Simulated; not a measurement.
U+, configuration [Rn] 5f3 7s2. Method: scalar-relativistic Kohn-Sham, exchange-only LDA, spin-polarised, spherical densities, point nucleus; open shells are filled with parallel spins first (spin-orbit coupling, left out, can overturn this in heavy ions); computed with a radial shooting solver on a logarithmic mesh with Libxc functionals.

Normalised radial functions P(r) = r R(r), r in bohr:

```
   r/bohr * 6s up, o 6p up (the largest magnitude, 1, reaches the edge; | marks zero, & curves that meet)
0.0005463                             o*
0.0006411                             o*
0.0007524                             o *
0.0008829                             o *
 0.001028                             o *
 0.001206                             o *
 0.001416                             o *
 0.001661                             o *
 0.001949                             o  *
 0.002288                             o  *
 0.002663                             o  *
 0.003125                             o  *
 0.003667                             o  *
 0.004304                             |o  *
  0.00505                             |o  *
 0.005927                             |o *
   0.0069                             |o *
 0.008097                             |o *
 0.009502                             | o*
  0.01115                             | &
  0.01309                             |* o
  0.01536                             *  o
  0.01802                            *|   o
  0.02098                           * |   o
  0.02462                         *   |   o
  0.02889                        *    |   o
   0.0339                        *    |   o
  0.03978                        *    |   o
  0.04669                         *   |  o
  0.05435                           * |o
  0.06378                            o*
  0.07485                          o  |  *
  0.08784                        o    |     *
   0.1031                       o     |      *
    0.121                       o     |      *
   0.1408                         o   |   *
   0.1653                            &|
   0.1939                       *     |   o
   0.2276                   *         |      o
   0.2671                   *         |        o
   0.3134                       *     |      o
   0.3648                             |* o
   0.4282                         o   |        *
   0.5024                   o         |             *
   0.5896                o            |             *
   0.6919                  o          |       *
    0.812                        o *  |
   0.9529              *              |   o
    1.109      *                      |            o
    1.302  *                          |                   o
    1.528   *                         |                       o
    1.793        *                    |                      o
    2.104               *             |                  o
    2.469                     *       |             o
    2.874                         *   |         o
    3.373                           * |    o
    3.958                            *|  o
    4.645                             *o
    5.451                             &
    6.396                             &
    7.446                             &
    8.738                             &
    10.25                             &
    12.03                             &
```

6s up: eigenvalue -54.950 eV, 5 radial nodes at r = 0.0154, 0.0632, 0.163, 0.358, 0.779 bohr, <r> = 1.47 bohr, 90 % of the charge inside 2.08 bohr. 6p up: eigenvalue -30.046 eV, 4 radial nodes at r = 0.0595, 0.169, 0.390, 0.887 bohr, <r> = 1.80 bohr, 90 % of the charge inside 2.60 bohr.

The run behind this took 0.47 s of wall time on one thread of Arm Neoverse N1. The host was shared with other jobs, which can slow a run.
